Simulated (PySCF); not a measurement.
How do the members of this family differ from one of them?

PySCF, wB97X-D/def2-SVPD, density fitting, gas phase; each molecule at its own PBE0-D3(BJ)/def2-SVP geometry, one conformer. Singlet excitations by full TDDFT with frozen cores, triplets by Tamm–Dancoff TDDFT and ionisation energies by ΔSCF, from the lowest of the holes tried. 

Reference: `C[C@@H]1CC[O+]([GaH3-])C1`, with HOMO energy -9.29 eV, LUMO energy 1.79 eV, lowest singlet excitation 6.51 eV, lowest triplet excitation 6.18 eV, mean polarisability 94.7 au and vertical ionisation energy 9.69 eV.

Changes against it:

```csv
molecule,Δ HOMO energy (eV),Δ LUMO energy (eV),Δ lowest singlet excitation (eV),Δ lowest triplet excitation (eV),Δ mean polarisability (au),Δ vertical ionisation energy (eV)
[SiH3]O[C@H]1CC[O+]([GaH3-])C1,-0.08,-0.31,+0.06,+0.05,+18.2,+0.09
CC[C@H]1CC[O+]([GaH3-])C1,+0.01,+0.01,0.00,0.00,+11.9,-0.03
CS[C@@H]1CC[O+]([GaH3-])C1,+0.60,-0.21,-0.98,-1.06,+20.7,-0.70
FC[C@H]1CC[O+]([GaH3-])C1,+0.02,-0.07,+0.05,+0.04,+1.3,+0.01
```

Rows whose labels were lost:

```json
{"row": "P", "Δ HOMO energy (eV)": "+0.05", "Δ LUMO energy (eV)": "-0.15", "Δ lowest singlet excitation (eV)": "-0.02", "Δ lowest triplet excitation (eV)": "-1.72", "Δ mean polarisability (au)": "+23.0", "Δ vertical ionisation energy (eV)": "-0.20"}
{"row": "Q", "Δ HOMO energy (eV)": "+0.05", "Δ LUMO energy (eV)": "-0.62", "Δ lowest singlet excitation (eV)": "-1.33", "Δ lowest triplet excitation (eV)": "-1.74", "Δ mean polarisability (au)": "+20.7", "Δ vertical ionisation energy (eV)": "-0.14"}
{"row": "R", "Δ HOMO energy (eV)": "-0.60", "Δ LUMO energy (eV)": "-0.64", "Δ lowest singlet excitation (eV)": "+0.30", "Δ lowest triplet excitation (eV)": "-0.04", "Δ mean polarisability (au)": "-2.6", "Δ vertical ionisation energy (eV)": "+0.36"}
```

Task: Which row belongs to which of `C=CC[C@H]1CC[O+]([GaH3-])C1`, `C/N=C/[C@@H]1CC[O+]([GaH3-])C1` and `FB(F)[C@@H]1CC[O+]([GaH3-])C1`?

Result: P = `C=CC[C@H]1CC[O+]([GaH3-])C1`, Q = `C/N=C/[C@@H]1CC[O+]([GaH3-])C1` and R = `FB(F)[C@@H]1CC[O+]([GaH3-])C1`. P and Q are told apart most clearly by the lowest singlet excitation (-0.02 against -1.33 eV); P and R are told apart most clearly by the mean polarisability (+23.0 against -2.6 au); Q and R are told apart most clearly by the mean polarisability (+20.7 against -2.6 au).

Timing: 8 timed runs behind this (TDDFT wB97X-D/def2-SVPD; inputs of 19 to 24 atoms) took 5.7 to 27 min of wall time each (median 9 min), on one thread of various Arm Neoverse and Intel Xeon processors. The hosts were shared, so the times are rough.
